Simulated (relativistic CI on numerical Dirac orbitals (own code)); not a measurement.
Calculated at this level of theory: Dirac-Coulomb-Breit CI, KLI orbitals optimised for each configuration, a model potential for QED, unscaled Slater integrals (own radial code, finite nucleus).

The strongest absorption lines from the ground level of an ion, among the configurations computed and to levels below about 309 eV (vacuum wavelength in Å, gf): 41.111 (0.066), 41.212 (0.16), 41.673 (1), 42.254 (0.063), 42.337 (0.11), 42.499 (0.38), 42.880 (0.083), 43.017 (0.056).

Question: Which ion is it?
A. Fr37+
B. Fr39+
C. Fr41+
D. Th42+

Answer: B. Fr39+ has 48 electrons and the ground level 4s²4p⁶4d¹⁰4f² ³H4; the strongest line goes to 4s²4p⁶4d⁹4f³ ³I°5. The pattern of lines fixes the number of electrons, and along that sequence the line energies rise steadily with the charge (about as its square where n changes within one kind of shell, about linearly where n is kept but much faster in heavy ions where fine structure, which grows about as Z⁴, sets the gap, and irregularly where shells cross), which fixes Z. Configurations outside the model, such as inner-shell arrays, can give stronger lines. At this charge energies of transitions that change n are usually good to better than 1 %, and those within a shell (Δn = 0) to a few per cent. Terms inside the open d or f shell come out 10 to 20 % too wide with unscaled integrals.

LS names give the leading component of a level, which can be under half, so a name can repeat, a term be missing and a line seem to break the LS rules.

Cost: the run behind this took 1.8 s on one thread (processor not recorded).
